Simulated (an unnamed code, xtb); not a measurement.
## CH7GeN: which of two structures lies lower

Structure a is `C[NH][GeH3]`, a singlet and structure b is a singlet given by its coordinates. Both are isolated molecules in the gas phase, relaxed with PBE0-D3(BJ)/pcseg-1.

a (Å):

```yaml
atoms:
  - { symbol: C, position_ang: [-0.1005, -0.1034, 0.4703] }
  - { symbol: Ge, position_ang: [-2.3000, 1.6797, 0.1544] }
  - { symbol: N, position_ang: [-0.6837, 0.9260, -0.3674] }
  - { symbol: H, position_ang: [0.7475, -0.5735, -0.0456] }
  - { symbol: H, position_ang: [-0.8409, -0.8947, 0.6460] }
  - { symbol: H, position_ang: [0.2543, 0.2416, 1.4582] }
  - { symbol: H, position_ang: [0.0014, 1.6288, -0.6286] }
  - { symbol: H, position_ang: [-3.3389, 0.5481, 0.1398] }
  - { symbol: H, position_ang: [-2.2624, 2.2954, 1.5749] }
  - { symbol: H, position_ang: [-2.6337, 2.7678, -0.8747] }
```

b (Å):

```xyz
10

C    -0.4317   -0.3508   -0.3297
Ge   -0.6867    1.6033   -0.8144
N    -2.1494    1.8051    0.8394
H    -1.2556   -0.9689   -0.7106
H    -0.3024   -0.5452    0.7440
H     0.4840   -0.6974   -0.8304
H     0.4013    2.1359    0.2366
H    -3.0527    1.4130    0.5787
H    -2.2955    2.7861    1.0727
H    -1.8290    1.3253    1.6800
```

Close contacts (Å): C1–Ge2 2.03, Ge2–N3 2.22, C1–H4 1.10, C1–H5 1.10, C1–H6 1.10, Ge2–H7 1.60, N3–H8 1.02, N3–H9 1.02, N3–H10 1.02.

Quicker runs give these differences E(b) − E(a): GFN2-xTB +29.62 kJ/mol; HF/STO-3G +192.80 kJ/mol (at GFN2-xTB geometries); r2SCAN-D4/def2-SVP +0.29 kJ/mol (at GFN2-xTB geometries).

Question: Estimate E(b) − E(a) at the level CCSD(T)/def2-TZVP.

Answer: Calculated at CCSD(T)/def2-TZVP: E(b) − E(a) = +5.60 kJ/mol, so structure a lies lower.

Level by level:

```
              level             geometry  E(b) − E(a) (kJ/mol)  departure from the last row (kJ/mol)  job, with rough time for the two
           GFN2-xTB             GFN2-xTB                  +29.62                                +24.02                      optimisation
          HF/STO-3G             GFN2-xTB                 +192.80                               +187.20              single point, 0.34 s
 r2SCAN-D4/def2-SVP             GFN2-xTB                   +0.29                                 −5.31               single point, 3.6 s
PBE0-D3(BJ)/pcseg-1  PBE0-D3(BJ)/pcseg-1                   −8.48                                −14.09                optimisation, 35 s
       HF/def2-TZVP  PBE0-D3(BJ)/pcseg-1                  +20.16                                +14.56           part of the CCSD(T) run
      MP2/def2-TZVP  PBE0-D3(BJ)/pcseg-1                   +8.01                                 +2.41           part of the CCSD(T) run
  CCSD(T)/def2-TZVP  PBE0-D3(BJ)/pcseg-1                   +5.60                                                      single point, 89 s
```

PBE0-D3(BJ)/pcseg-1 puts the two in the other order. r2SCAN-D4/def2-SVP finds them nearly level. The largest departure from CCSD(T)/def2-TZVP is that of HF/STO-3G, 187.20 kJ/mol.

With harmonic frequencies from PBE0-D3(BJ)/pcseg-1 (ideal gas, rigid rotor, one conformer each, 298.15 K, 1 atm): the zero-point term adds +10.46 kJ/mol; ΔH is +18.02 and ΔG +13.39 kJ/mol.

The correlated steps freeze 11 core orbitals; the filled d shell of Ge is correlated, in a basis made for valence electrons. Programs: unnamed code, xtb 6.7.1; the last row on 2 threads of Arm Neoverse V1 on a shared host.
